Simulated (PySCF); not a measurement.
## What settings do to a single point of NdCl3(H2O)

The sound run of NdCl3(H2O) (singlet in the valence; each metal's 4f electrons, 3 of them, lie in its core potential, out of spins and levels) uses PySCF 2.14.0, RKS r2SCAN, Nd lcecp-1-SVP with ECP49, Cl def2-SVP, O def2-SVP, H def2-SVP; non-relativistic Hamiltonian with scalar-relativistic core potentials where named; density fitting; no spin-orbit coupling, grid (50, 194), threshold 1e-8 Eh and 55 cycles, at the relaxed geometry:

```xyz
7

Nd    0.0154   -0.0994    0.0088
Cl    0.9511    2.1235    0.9225
Cl   -1.6127   -1.4998    1.3953
Cl    1.2132   -1.2445   -1.9383
O    -1.2848    1.5047   -1.2996
H    -0.9849    2.4071   -1.0949
H    -1.6816    1.5182   -2.1821
```

There Nd1 has a Mulliken charge of 0.92 e and the dipole about the centre of mass is 5.01 D. Each run below changes one thing and starts from free metal ions and neutral atoms unless it says otherwise; with 55 cycles, smearing, a level shift and second-order steps follow where DIIS fails, and their cycles count. Energy shifts count from the sound run. On f atoms grids over 110 angular points are at least (60, 302).

| change | outcome | cycles | energy shift (eV) | largest force component (eV/Å) | charge on Nd1 (e) | dipole about the centre of mass (D) |
| --- | --- | --- | --- | --- | --- | --- |
| charge changed by +4, spin kept, limit 75 cycles | not converged | 75 | – | – | – | – |
| threshold 0.0001 | converged | 6 | 0.0002 | 0.02 | 0.91 | 5.00 |
| start from a density of up to 30 smeared cycles (not counted) | converged | 7 | 0.0000 | 0.01 | 0.92 | 5.01 |
| all coordinates × 1.05 | converged | 10 | 0.41 | 1.94 | 1.00 | 5.17 |

Q: How does the run with this change end: grid (99, 590)?

A: outcome converged, cycles 10, energy shift (eV) -0.0929, largest force component (eV/Å) 0.01, charge on Nd1 (e) 0.92, dipole about the centre of mass (D) 5.01.

Forces carry noise of the integration grid, about 0.01 to 0.03 eV/Å.

No frequency check is given that shows the relaxed geometry to be a minimum. An lcecp potential fixes the number of 4f electrons, so in runs with it no electron can move into or out of that shell.

Cost: 7 timed runs behind this (inputs of 7 atoms; 1 unconverged or failed) lasted 6.3 to 95 s of wall time each (median 19 s), on 2 threads of Arm Neoverse V1. The hosts were shared with other jobs.
